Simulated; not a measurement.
Reaction (ligand exchange at a P–N bond): `P[NH][ZnH]` + CH₃SH → `CSP` + `[NH2][ZnH]`

Calculated with an electronic-structure code (gas phase, PBE0-D4/def2-TZVP geometries, no zero-point term in ΔE). CCSD(T)/CBS adds triple-zeta CCSD(T) − MP2 to the extrapolated MP2 energy (def2 sets, frozen cores). This one scheme is used for every species. Functionals use def2-TZVPP. Scalar relativity is left out up to krypton. One conformer a species, not always the lowest.

Is it downhill or uphill in electronic energy at CCSD(T)/CBS, and by how much? (An estimate is asked.)

The program gave: Downhill: ΔE = -5.8 kcal/mol.

What do these levels give: revPBE-D4, r2SCAN-D4, r2SCANh-D4, CAM-B3LYP-D4, ωB97X-V, revPBE, CAM-B3LYP, CCSD/def2-SVP, HF/def2-TZVPP, MP2/def2-TZVPP, CCSD/def2-TZVPP, SCS-MP2/def2-QZVPP? (Best estimate.)

The calculation gave: revPBE-D4 -7.5, r2SCAN-D4 -6.8, r2SCANh-D4 -6.5, CAM-B3LYP-D4 -4.3, ωB97X-V -4.9, revPBE -7.6, CAM-B3LYP -4.2, CCSD/def2-SVP -0.5, HF/def2-TZVPP -1.4, MP2/def2-TZVPP -5.5, CCSD/def2-TZVPP -3.8, SCS-MP2/def2-QZVPP -4.9 kcal/mol.

What do rigid-rotor, harmonic-oscillator terms from PBE0-D4/def2-TZVP frequencies (298.15 K, 1 bar) make of the CCSD(T)/CBS value? (An estimate is asked.)

The program gave: ΔZPE = +0.7 kcal/mol, ΔH = -4.9 kcal/mol, ΔS = 4 J/(mol·K), ΔG = -5.2 kcal/mol.

Largest T1 diagnostic among the species: 0.016.

At CCSD(T), def2-SVP lies +4.9 kcal/mol from the extrapolated value and def2-TZVPP +1.3 kcal/mol. From BLYP to BHLYP (50 % exact exchange), in def2-TZVPP and without D4, ΔE moves by +2.3 kcal/mol. Leaving LDA and LC-ωPBE aside and taking each functional with its dispersion term where it has one, the values, not all of them listed here, spread over 3.7 kcal/mol, from PBE-D4 to BHLYP-D4.

Wall-clock times of runs on species here (5 to 8 atoms): CCSD(T)/def2-SVP single point (2 runs), 0.2 to 1.5 s each; CAM-B3LYP-D4/def2-TZVPP single point (4 runs), 0.45 to 4 s each; wB97X-V/def2-TZVPP single point (4 runs), 0.9 to 10 s each; PBE0-D4/def2-TZVP vibrational analysis (4 runs), 7.5 to 95 s each. They ran on 2 to 4 threads of Arm Neoverse V1 or Intel Xeon 6975P-C (where recorded). Some hosts were shared, so the times are rough. The program was a development build.
